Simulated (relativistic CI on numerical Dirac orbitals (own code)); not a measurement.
# Magnetism of Fm²⁺, 5f12, in a crystal field

Calculated by Dirac-Coulomb-Breit CI, orbitals from a KLI potential per configuration, model QED, valence Slater integrals scaled by 0.85, one configuration in a parametric crystal field (own radial code).

Field parameters in Wybourne normalisation; cubic f-shell fields have B⁴₄ = √(5/14) B⁴₀ and B⁶₄ = −√(7/2) B⁶₀. The field is a parameter set, without covalency.

S is read from ⟨S²⟩ = S(S + 1).

Powder χT (cm³ K mol⁻¹) by Van Vleck's formula, with temperature-independent terms:

```tsv
Field	2 K	5 K	10 K	20 K	50 K	100 K	200 K	300 K
C2v, B20 = -1100, B22 = 290, B40 = -410, B42 = -580, B44 = -690, B60 = 470, B62 = 370, B64 = 260, B66 = -820 cm⁻¹	3.46	5.19	5.68	5.85	6.04	6.27	6.6	6.8
D3d, B20 = -2100, B40 = 2120, B43 = 2720, B60 = 570, B63 = -850, B66 = -940 cm⁻¹	0.235	0.588	1.18	2.32	4.52	5.76	6.38	6.58
D3h, B20 = 1480, B40 = -1120, B60 = 130, B66 = -210 cm⁻¹	0.516	1.29	2.55	4.4	5.97	6.53	6.83	6.94
Oh, B40 = -4300, B60 = -490 cm⁻¹	0.175	0.437	0.874	1.75	3.93	5.38	6.09	6.38
Oh, B40 = -3860, B60 = -1010 cm⁻¹	0.321	0.802	1.6	3.08	5.1	5.72	6.07	6.3
Oh, B40 = -3770, B60 = 990 cm⁻¹	0.112	0.281	0.562	1.12	2.76	4.65	5.84	6.21
```

Question: For C2v, B20 = -1100, B22 = 290, B40 = -410, B42 = -580, B44 = -690, B60 = 470, B62 = 370, B64 = 260, B66 = -820 cm⁻¹: what effective moment follows at 300 K?

Answer: μ_eff = √(8χT) = 7.37 μB. The LS value g√(J(J + 1)) of the free ion's ³H6 level is 7.56 μB.
